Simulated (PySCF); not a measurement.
C2H6Se, triplet, at the geometry of the source list (a higher spin typed on purpose: for a closed-shell molecule this is an excited state); PBE/6-31G (PySCF).

A correct input:

The PySCF input:
```python
from pyscf import gto, scf, dft

mol = gto.M(
    atom='''
C     1.45450000   -0.06250000    0.01160000
Se    0.03300000    0.35300000   -1.25680000
C    -1.45580000    0.06700000   -0.02670000
H     1.39700000   -1.11560000    0.28790000
H     2.40710000    0.13950000   -0.47260000
H     1.33780000    0.56920000    0.89230000
H    -1.35510000   -0.91720000    0.42240000
H    -2.37750000    0.12630000   -0.59740000
H    -1.44090000    0.84020000    0.73940000
''',
    basis='6-31g',
    spin=2,
    verbose=4,
)

mf = dft.UKS(mol)
mf.xc = 'pbe'
mf.kernel()
```

It converges to -2480.33276 Eh.

Edit:
```diff
 mf = dft.UKS(mol)
-mf.xc = 'pbe'
+mf.xc = 'pbe,'
 mf.kernel()
```

### Question
What happens when this is run?

### Answer
A comma was put behind the name, which keeps the exchange part alone. The run ends without an error, but with the wrong result: -2478.11098 Eh against -2480.33276 Eh for the correct input (2.22 Eh). Signs: functional in use pbe, in place of pbe.

Edit:
```diff
 mf = dft.UKS(mol)
-mf.xc = 'pbe'
+mf.xc = 'pbe,lyp'
 mf.kernel()
```

### Question
What happens when this is run?

### Answer
The correlation part of another functional was typed. The run ends without an error, but with the wrong result: -2480.30865 Eh against -2480.33276 Eh for the correct input (15.13 kcal/mol). Signs: functional in use pbe,lyp in place of pbe.
